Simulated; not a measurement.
Intended: arsenic atom (As), quartet, WB97X/STO-3G.

The program was given this input:
Input:
```yaml
crystal:
  atoms:
    - {symbol: As, position_ang: [0.00000000, 0.00000000, 0.00000000]}
basis:
  gaussian:
    orbitals: STO-3G
hamiltonian:
  xc: {name: wB97X}
magnetization: {spin_polarized: true, initial_magnetization: 3}
```

Output, abridged:

```
Error: YAML parse error: error: line 2 column 3: crystal: missing field `lattice` (a structure is typed as `lattice` and `atoms`, a molecule's as `atoms` in Å alone, or read from a run's directory, `checkpoint`)
 --> <input>:2:3
  |
1 | crystal:
2 |   atoms:
  |   ^ crystal: missing field `lattice` (a structure is typed as `lattice` and `atoms`, a molecule's as `atoms` in Å alone, or read from a run's directory, `checkpoint`)
3 |     - {symbol: As, position_ang: [0.00000000, 0.00000000, 0.0000000…
4 | basis:
  |
```

Task: Diagnose this run.

Result: periodic was left out. The program stops before any SCF cycle: `Error: YAML parse error: error: line 2 column 3: crystal: missing field 'lattice' (a structure is typed as 'lattice' and 'atoms', a molecule's as 'atoms' in Å alone, or read from a run's directory, 'checkpoint')`. Mend: periodic: [false, false, false].
```diff
 crystal:
+  periodic: [false, false, false]
   atoms:
```
The mended run converges to -2210.54946 Eh.
